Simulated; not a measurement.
Two structures of C2H8BN, singlet, reached by relaxing down either side of one saddle point (PBE0-D4/def2-TZVP). Energies are electronic, without zero-point energy. Program: an electronic-structure code. Basis: def2-TZVPP and def2-QZVPP. Cores are frozen in the correlated methods. Extrapolation: Hartree–Fock as exp(−7.88 √X), correlation as X^−2.97. First:

```
12
angstrom
B -0.2587 -0.6020 0.2531
C 0.7593 -1.6939 0.7376
N 0.1635 0.6176 -0.2615
C -0.6691 1.6959 -0.7369
H 1.1531 0.8050 -0.3245
H -1.4465 -0.7869 0.3115
H 0.6105 -2.6285 0.1860
H 0.5827 -1.9427 1.7897
H 1.8099 -1.4065 0.6330
H -0.5089 2.6150 -0.1639
H -0.4806 1.9189 -1.7921
H -1.7150 1.4081 -0.6321
```

Second:

```xyz
12
angstrom
B -2.4132 -0.0644 -0.0121
C 1.6310 -1.3750 0.6159
N -1.4985 0.7017 -0.3253
C -0.4611 1.5742 -0.6820
H 0.5965 -1.0660 0.4683
H -3.2809 -0.7932 0.2858
H 1.8296 -2.2751 0.0345
H 1.8034 -1.5808 1.6721
H 2.3002 -0.5791 0.2892
H 0.1587 1.8250 0.1844
H 0.1903 1.1243 -1.4377
H -0.8560 2.5083 -1.0932
```

Q: Which bonds change from the first to the second?

A: C₂H₈BN ([CH3][BH][NH][CH3]) → CH₄BN ([BH][N][CH3]) + CH₄; bonds formed: C2–H5; bonds broken: B1–C2, N3–H5.

Q: Give the saddle point's structure and its height above each. (Judge from chemistry; the value comes from the calculation.)

A: The calculation gives: 80.77 kcal/mol above the first and 52.17 kcal/mol above the second (CCSD(T) at an estimated basis limit (MP2 extrapolated from triple and quadruple zeta, plus CCSD(T) − MP2 in triple zeta)).
B1  (-0.482, -0.492, 0.202)
C2  (0.930, -1.531, 0.671)
N3  (-0.017, 0.660, -0.282)
C4  (-0.690, 1.816, -0.788)
H5  (0.908, -0.344, 0.163)
H6  (-1.491, -1.091, 0.440)
H7  (0.727, -2.409, 0.060)
H8  (0.697, -1.699, 1.721)
H9  (2.013, -1.346, 0.611)
H10  (-0.419, 2.704, -0.209)
H11  (-0.392, 2.013, -1.824)
H12  (-1.784, 1.719, -0.765)
(Å)

T1 diagnostic: at most 0.013. The end structure is not quite a true minimum (one mode of 26i cm⁻¹).

Labels in which every atom is bracketed show which atoms are joined, not bond orders.

For scale, one of the runs: CCSD(T)/def2-TZVPP, 236 basis functions, launched by `dft run in.yaml --threads 4 --pin off --events-out ev --progress --plain --max-ram 9574MiB`. The run took 28 s on 4 CPU threads of an Intel Xeon 6975P-C (shared host), with 4.8 GiB of host memory at its peak.
